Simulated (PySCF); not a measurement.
C₅H₆F₂O.
SMILES with atom numbers: `[F:1][CH:2]([F:3])/[CH:4]=[CH:5]/[C@@H:6]1[CH2:7][O:8]1` (hydrogens: H9 on C2; H10 on C4; H11 on C5; H12 on C6; H13, H14 on C7)

Torsions of this conformer, `[F:1][CH:2]([F:3])/[CH:4]=[CH:5]/[C@@H:6]1[CH2:7][O:8]1`: F1–C2–C4–C5 3°, C4–C5–C6–C7 61°.

The closed-shell ground state was solved at several levels (PySCF, density fitting, gas phase, non-relativistic). The structure is a single GFN2-xTB conformer in the gas phase; no vibrational or solvent corrections.

| level | basis functions | total energy (Eh) | HOMO (eV) | LUMO (eV) | gap (eV) | dipole (D) |
| --- | --- | --- | --- | --- | --- | --- |
| PBE0/pcSseg-1 | 166 | -468.4411 | -7.78 | -0.62 | 7.16 | 1.79 |
| B3LYP/pcJ-1 | 276 | -468.9943 | -7.53 | -0.82 | 6.71 | 1.80 |

Q: Estimate the row for wB97X-D/def2-SVPD, a basis of 217 functions; the other rows only guide the guess.

A: Total energy -468.5153 Eh, HOMO -9.70 eV, LUMO 1.08 eV, gap 10.78 eV, dipole 1.83 D.

Q: Over all these levels, which gives the widest orbital gap and which the narrowest?

A: wB97X-D/def2-SVPD (range-separated hybrid) has the widest, 10.78 eV, and B3LYP/pcJ-1 (global hybrid, 20 % exact exchange) the narrowest, 6.71 eV. Functional and basis both differ between the two, so the spread mixes both effects.

Q: How far do the dipole and the HOMO energy spread over the levels?

A: The dipole runs from 1.79 to 1.83 D (mean 1.81 D) and the HOMO from -9.70 to -7.53 eV.

The pairwise dispersion term of wB97X-D wasn't added to the energies; at a given geometry it leaves orbitals and properties as they are.

Wall time of the runs with 14 atoms in the input: PBE0/pcSseg-1 NMR shielding, 20 s; TDDFT wB97X-D/def2-SVPD, 62 s; B3LYP/pcJ-1 indirect spin-spin coupling, 80 s. They ran on one thread (processor not recorded). Each time covers all that its run computed.
